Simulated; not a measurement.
Start from `CC([SiH3])=S` and change one atom or group to get `BCC(C)=S`.

PBE0-D4/def2-TZVP geometries, multiplicity 1. Each molecule was computed in one conformer, which needn't be the lowest.

```csv
property,`CC([SiH3])=S`
LUMO energy (PBE0/def2-TZVPP) / eV,-2.49
size of the dipole moment (PBE/def2-TZVPP) / D,2.02
LUMO energy (PBE/def2-TZVPP) / eV,-3.40
size of the dipole moment (ωB97M-V/def2-TZVPP) / D,2.06
HOMO energy (B3LYP/def2-TZVPP) / eV,-6.16
HOMO–LUMO gap (PBE0/def2-TZVPP) / eV,3.90
```

**Question.** Give the same properties after the change, and the shifts. (Best estimate.)

**Answer.** The program gave:
```json
{"property": "LUMO energy (PBE0/def2-TZVPP) / eV", "`BCC(C)=S`": "-1.81", "shift": "0.68"}
{"property": "size of the dipole moment (PBE/def2-TZVPP) / D", "`BCC(C)=S`": "2.79", "shift": "0.77"}
{"property": "LUMO energy (PBE/def2-TZVPP) / eV", "`BCC(C)=S`": "-2.78", "shift": "0.62"}
{"property": "size of the dipole moment (ωB97M-V/def2-TZVPP) / D", "`BCC(C)=S`": "2.83", "shift": "0.77"}
{"property": "HOMO energy (B3LYP/def2-TZVPP) / eV", "`BCC(C)=S`": "-6.01", "shift": "0.15"}
{"property": "HOMO–LUMO gap (PBE0/def2-TZVPP) / eV", "`BCC(C)=S`": "4.44", "shift": "0.54"}
```

With PBE0 the HOMO rises by 0.14 eV and the LUMO rises by 0.68 eV, so the gap widens by about 0.54 eV. PBE moves the HOMO by 0.16 eV and ωB97M-V by 0.08 eV. Dipoles are sizes alone; their direction can turn.

B3LYP here is the variant with VWN-RPA as its local correlation; programs differ in this.

Positive LUMOs are unbound, so they and the gaps depend on the basis.

Wall-clock times of runs on species here (10 to 12 atoms): PBE0-D4/def2-TZVPP single point (2 runs), 3.5 to 7 s each on 2 to 4 threads; B97M-V/def2-TZVPP single point, 13 s on 2 threads; wB97M-V/def2-TZVPP single point (2 runs), 14 to 18 s each on 2 to 4 threads; PBE0-D4/def2-TZVP relaxation (2 runs), 41 to 52 s each on 2 to 4 threads; PBE0-D4/def2-TZVP vibrational analysis, 3.8 min on 2 threads. They ran on Arm Neoverse V1 or Intel Xeon Platinum 8259CL. The hosts were shared, and the program was a development build.
